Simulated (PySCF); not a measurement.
Computed shifts of a molecule C2H9FOSi2, PySCF with B3LYP/pcSseg-1, GIAO, gas phase, the three protons of an XH3 group averaged and diastereotopic protons listed separately, in ppm (number of nuclei): ¹³C: 62.5 (1), 29.3 (1). ²⁹Si: 2.7 (1), -64.0 (1). ¹⁹F: -224.7 (1). ¹H: 5.24 (1), 5.12 (1), 3.87 (3), 3.82 (1), 2.07 (1), 1.42 (1), -0.06 (1). References: ¹⁷O against H2O (σ = 333.8 ppm); ¹³C against TMS (σ = 181.3 ppm); ²⁹Si against TMS (σ = 338.7 ppm); ¹⁹F against CFCl3 (σ = 161.7 ppm); ¹H against TMS (σ = 31.68 ppm), references at their B3LYP-D3(BJ)/def2-TZVP geometries, non-relativistic. Geometry: B3LYP-D3(BJ)/def2-SVP. The values are those of a single conformer.

Question: Pick the molecule that these values belong to.
A) C[Si@@](O)([SiH3])CF
B) O[C@H]([SiH3])C[SiH2]F
C) OC[C@@H](F)[SiH2][SiH3]
D) C[C@@H](O)[Si@H](F)[SiH3]

Answer: B, O[C@H]([SiH3])C[SiH2]F
